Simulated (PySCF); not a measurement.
Gas-phase reaction: 2 InCl₂ + 3 N₂H₂ + Cl₂ = 2 InCl₃.NH₃ + 2 N₂

Energies from PySCF, thermal terms from the rigid-rotor harmonic-oscillator model, ideal gas at 1 bar. † marks an energy on the PBE0/def2-TZVP geometry and frequencies; other levels use their own. MP2 freezes the core. Open shells (unrestricted): InCl₂ (multiplicity 2); the rest are closed-shell singlets. B3LYP is the form with VWN-RPA correlation. In: scalar-relativistic def2 core potential, no spin-orbit coupling. Adducts (InCl₃.NH₃) have no counterpoise correction, and HF, PBE, BLYP, B3LYP and PBE0 lack dispersion. InCl₂, InCl₃.NH₃: computed as isolated molecules; such fragments, hydroxides, amides, oligomers or adducts are transient or little studied in the gas. MP2 isn't extrapolated to the basis-set limit; its ΔH°(298 K) is -1547.3 kJ in def2-SVP and -1505.0 kJ in def2-TZVPP. The harmonic model lacks anharmonicity and excited electronic states, which grow with temperature; levels with a mode under 35 cm⁻¹ are left out. Soft modes under 120 cm⁻¹ make the harmonic entropy rough for InCl₂, InCl₃.NH₃.

```csv
level,"ΔE electronic, kJ","ΔH°(298 K), kJ","ΔS°(298 K), J/K","ΔG°(1400 K), kJ"
B3LYP/def2-TZVP†,-1303,-1288,-305,-910
BLYP/def2-TZVP†,-1229,-1214,-305,-837
HF/def2-TZVP†,-1443,-1427,-305,-1050
MP2/def2-SVP†,-1562,-1547,-305,-1170
PBE/def2-SVP,-1294,-1277,-309,-894
PBE0/def2-QZVP†,-1332,-1317,-305,-940
PBE0/def2-TZVP,-1338,-1323,-305,-946
r2SCAN/def2-TZVP†,-1374,-1359,-305,-982
ωB97M-V/def2-TZVP†,-1413,-1398,-305,-1021
ωB97X-V/def2-TZVP†,-1420,-1405,-305,-1027
```
ΔH° is lowest at MP2/def2-SVP† and highest at BLYP/def2-TZVP†. No reference value is set beside these.
